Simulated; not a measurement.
BF, SMILES `[B]F` (lower singlet) (charge 0, multiplicity 1). This singlet lies 3.62 eV below the relaxed triplet at the level composite: frozen-core CCSD(T) with HF/cc-pV5Z and the correlation energy extrapolated as X^-3 from cc-pVQZ and cc-pV5Z, plus CCSDT(Q) minus CCSD(T) in cc-pVTZ.

Cartesian coordinates (Å):
SMILES: F[B]
```xyz
2

B      0.6325     0.0000     0.0000
F     -0.6325     0.0000     0.0000
```
Charge 0, spin multiplicity 1.

Frozen-core energies in 6-31g from the program at a geometry from B3LYP-D3(BJ)/def2-TZVP; the HF reference has <S^2> = 0.00 and the T1 diagnostic is 0.018.

| level | energy (Ha) | error against full CI (mHa) |
|---|---|---|
| HF | -124.05714 | 183.31 |
| MP2 | -124.22407 | 16.38 |
| CCSD | -124.23566 | 4.79 |
| CCSD(T) | -124.23973 | 0.72 |
| CCSDT | -124.23995 | 0.50 |
| CCSDT(Q) | -124.24052 | -0.06 |
| full CI | -124.24045 | 0.00 |
